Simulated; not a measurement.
Am4+, configuration [Hg] 5f5.25 6p5.75 (fractional occupations, a model configuration).

Method: scalar-relativistic Kohn-Sham, TASK exchange with Perdew-Wang LDA correlation, spin-polarised, spherical densities, finite nucleus; open shells are filled with parallel spins first (spin-orbit coupling, left out, can overturn this in heavy ions); meta-GGA in the generalised Kohn-Sham scheme; Fermi nuclear charge, rms radius 5.9048 fm; computed with a radial shooting solver on a logarithmic mesh with Libxc functionals.

Energy parts (hartree):
part                       energy
total                 -30364.6126
kinetic                36157.5911
electron-nucleus      -77137.6619
Hartree                11110.9220
exchange-correlation    -495.4638

Orbitals (lengths in bohr, moments of r in powers of bohr; <r^-3> diverges for s and p1/2):
orbital  occ.  eigenvalue (hartree)      <r^2>  <r^-3>       <r^4>   <1/r>
1s up       1             -4615.617  0.0002391       -   1.653e-07   129.9
1s down     1             -4615.616  0.0002391       -   1.653e-07   129.9
2s up       1             -876.8192   0.003557       -  0.00002228   30.67
2s down     1             -876.8187   0.003557       -  0.00002228   30.67
2p up       3             -720.8133   0.003234   54490  0.00002094   25.16
2p down     3             -720.8125   0.003234   54490  0.00002094   25.16
3s up       1             -225.5600    0.02279       -   0.0007847   11.28
3s down     1             -225.5257    0.02279       -   0.0007845   11.28
3p up       3             -182.4745    0.02474   13410   0.0009588   9.740
3p down     3             -182.4381    0.02474   13410   0.0009586   9.741
3d up       5             -146.6931    0.02067    1443   0.0007441   8.995
3d down     5             -146.6643    0.02066    1443   0.0007439   8.996
4s up       1             -60.08451     0.1045       -     0.01561   4.936
4s down     1             -60.06344     0.1045       -     0.01562   4.935
4p up       3             -45.96564     0.1229    3601     0.02200   4.309
4p down     3             -45.94864     0.1229    3599     0.02199   4.308
4d up       5             -32.30746     0.1335   355.8     0.02739   3.891
4d down     5             -32.28770     0.1335   355.6     0.02735   3.890
4f up       7             -18.04960     0.1302   80.35     0.02995   3.548
4f down     7             -18.01494     0.1300   80.34     0.02981   3.549
5s up       1             -14.91244     0.4418       -      0.2737   2.245
5s down     1             -14.81504     0.4392       -      0.2706   2.254
5p up       3             -10.45985     0.5638   882.1      0.4542   1.929
5p down     3             -10.32484     0.5596   894.3      0.4480   1.939
5d up       5              -5.88873     0.7711   72.41      0.8970   1.613
5d down     5              -5.71210     0.7654   73.76      0.8890   1.624
5f up    5.25              -1.68279      1.615   8.763       4.729   1.117
6s up       1              -3.55315      2.037       -       5.857  0.9845
6s down     1              -3.37914      2.099       -       6.283  0.9697
6p up       3              -2.38241      2.882   168.1       11.81  0.8093
6p down  2.75              -2.24572      3.020   157.1       13.08  0.7877

The highest occupied level is 5f up at -45.791 eV. Spin moment in Bohr magnetons: 5.5. Summed over all electrons, <r^2> = 46.03 bohr^2, which gives a Langevin (diamagnetic) susceptibility term of -36.5 x 10^-6 cm^3/mol. The spin density at the nucleus is -28.90 e/bohr^3 (1s -2.01, 2s -2.33, 3s -25.27, 4s 26.61, 5s -97.17, 6s 71.26). The density falls to 0.001 e/bohr^3 at r = 3.28 bohr. The electron density at the nucleus is 8.803e+06 e/bohr^3 (large components only).

Empty levels of this run are not shown, since the potential may be unsettled where no density lies.

Cost: the run behind this needed 0.31 s of wall time on one thread (processor not recorded).
